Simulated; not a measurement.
**A rate constant, worked out**

An elementary step of GeH$_{3}$Br, singlet (GeH₃Br ([GeH3][Br]) → GeH₂ + HBr (still joined by a long Ge–Br bond); Ge–Br, Ge–H broken or loosened, Br–H formed or tightened). The start structure is the reactant molecule, and the electronic barrier above it is 2.394 eV by CCSD(T) at an estimated basis limit (MP2 extrapolated from triple and quadruple zeta, plus CCSD(T) − MP2 in triple zeta). Computed with an electronic-structure code (basis: def2-TZVPP and def2-QZVPP); correlated methods freeze the cores. Filled d shells of the heavier atoms are correlated. The def2 sets are not built for correlating such inner shells, so the correlated values are less sure here. Extrapolation: Hartree–Fock as exp(−7.88 √X), correlation as X^−2.97. Harmonic wavenumbers at PBE0-D4/def2-TZVP, in cm⁻¹:

Start: 309, 572, 572, 833, 870, 870, 2176, 2189, 2189.

Saddle: 351i, 100, 269, 387, 452, 915, 1951, 1971, 2285.

Task: Work out the transition-state-theory rate constant at 900 K from these numbers alone (harmonic vibrations; rotation, path degeneracy and anharmonicity left out), and the Wigner tunnelling factor. Use 1 cm⁻¹ = 1.2398 × 10⁻⁴ eV and k_B = 8.617 × 10⁻⁵ eV/K.

Result: Zero-point energies, half the sums: start 10580/2 cm⁻¹ = 0.6559 eV; saddle, real modes only, 8330/2 cm⁻¹ = 0.5164 eV.
Barrier with zero-point energy: 2.394 + 0.5164 − 0.6559 = 2.2545 eV.
k_BT = 0.07756 eV, so the barrier is 29.07 k_BT.
Vibrational partition functions from the zero-point level, ln q = −Σ ln(1 − exp(−hν/k_BT)): start 2.938, saddle 4.780.
k = (k_BT/h) exp(ln q‡ − ln q) exp(−E0/k_BT), with log₁₀(k_BT/h in s⁻¹) = 13.27: log₁₀ k = 13.27 + (1.842 − 29.07)/2.3026 = 1.45, so k ≈ 3 × 10^(1) s⁻¹.
Wigner factor: 1 + (hν‡/k_BT)²/24 = 1 + (0.56)²/24 = 1.01. A change of 1 kcal/mol (0.043 eV) in the barrier would change k by a factor of 1.7 at this temperature.

The T1 diagnostic stays at or below 0.011.

Losses and insertions of silylenes and their heavier kin drive the gas-phase chemistry of silicon and germanium vapour deposition.

Labels in which every atom is bracketed show which atoms are joined, not bond orders.

For scale, one of the runs: CCSD(T)/def2-TZVPP, 138 basis functions, launched by `dft run in.yaml --threads 2 --pin off --events-out ev --progress --plain --max-ram 4352MiB`. Hardware: 2 CPU threads of an Intel Xeon 6975P-C, shared host. Wall time 8.5 s; peak host memory 0.82 GiB.
